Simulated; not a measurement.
C₆H₁₅AlO⁻, that is AlMe2(OtBu) with one electron more. The state is a doublet with charge -1. Geometry r2SCAN-D4/def2-SVP, that of the neutral singlet.

Cartesian coordinates in Å:
```
Al -0.349 0.376 -1.677
C -1.919 -0.448 -2.499
H -1.978 -0.284 -3.587
H -2.849 -0.045 -2.059
H -1.947 -1.537 -2.320
C 0.844 1.618 -2.601
H 1.896 1.289 -2.536
H 0.811 2.619 -2.134
H 0.599 1.746 -3.668
O -0.013 0.005 -0.065
C 0.270 -0.295 1.274
C -1.051 -0.559 2.005
C 1.158 -1.543 1.312
C 1.000 0.897 1.901
H -0.883 -0.801 3.067
H -1.698 0.330 1.949
H -1.583 -1.401 1.535
H 0.640 -2.391 0.836
H 1.411 -1.825 2.346
H 2.094 -1.357 0.762
H 0.368 1.799 1.844
H 1.935 1.098 1.355
H 1.245 0.711 2.958
```

At PBE-D4/def2-SVP, PBE0-D4/def2-SVP the highest occupied level of the charge -1 doublet lies above zero (up to 3.90 eV). By energy differences it is unbound by 1.55 eV (vertical, against the charge 0 singlet, at PBE-D4/def2-SVP) and held by the finite basis. At PBE-D4/def2-SVP an occupied level lies above an empty one. At PBE-D4/def2-SVP the gap within one spin of the charge -1 doublet nearly closes, so an electron or hole may be smeared out by delocalisation error.

(1) Estimate the α-spin orbital energies around the gap (eV) with PBE-D4/def2-SVP, PBE0-D4/def2-SVP.

## Answers

(1) 
```
orbital  PBE-D4/def2-SVP  PBE0-D4/def2-SVP
 HOMO−5            -4.25             -5.76
 HOMO−4            -2.73             -4.14
 HOMO−3            -1.79             -3.31
 HOMO−2            -1.55             -3.19
 HOMO−1            -0.74             -2.06
   HOMO             3.90              3.27
   LUMO             3.81              4.54
 LUMO+1             4.62              5.40
 LUMO+2             5.32              6.24
 LUMO+3             5.45              6.30
 LUMO+4             5.80              6.67
 LUMO+5             6.00              6.89
 β HOMO            -0.73             -2.08
 β LUMO             3.95              4.75
```

Wall time of the runs with 23 atoms in the input: PBE-D4/def2-SVP single point, 9.5 s; PBE0-D4/def2-SVP single point, 11 s. They ran on 4 threads of Intel Xeon Platinum 8488C. Launch command: `dft run in.yaml --threads 4 --pin off --events-out ev --progress --plain --max-ram 4787MiB`. The times give a sense of scale, and aren't a controlled comparison. The hosts were shared, and the program was a development build.
